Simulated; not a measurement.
`O=C=[N][Hf]([OH])([OH])[F]` + `N[Si]O` → `O=C=[N][Hf]([OH])([OH])[OH]` + `N[Si]F`  (redistribution)

Gas-phase electronic energies from the program, PBE0-D4/def2-TZVP geometries. CCSD(T)/CBS is the MP2 limit (def2-TZVPP, def2-QZVPP) plus CCSD(T) − MP2 in def2-TZVPP, frozen cores. This one scheme is used for every species. Functionals use def2-TZVPP. B3LYP here is the variant with VWN-RPA as its local correlation; programs differ in this. Elements past krypton have def2 core potentials. For Hf outer-core shells are correlated without core-valence functions, which leaves a few kJ/mol of doubt a bond. Each species was taken in one conformer, which may not be the lowest.

| level | ΔE (eV) |
| --- | --- |
| PBE0-D4 | 0.08 |
| ωB97X-V | 0.07 |
| B3LYP | 0.06 |
| SCS-MP2/def2-QZVPP | 0.02 |

What does CCSD(T)/CBS give? (An estimate is asked.)

The program gave: +0.02 eV. The listed levels differ from it by 0.06, 0.05, 0.04, 0.00 eV.

Largest T1 diagnostic among the species: 0.017.

CCSD(T)/CBS has its own doubt, a few kJ/mol and more with outer-core shells, so smaller differences from it don't rank the levels.

Wall-clock times of runs on species here: CCSD(T)/def2-QZVPP single point (2 runs), 3.1 s to 3.8 min each. They ran on 2 threads of AMD EPYC 7R13 (where recorded), plus one NVIDIA H100 GPU for one of the runs. Some shared hosts and GPUs; development build.
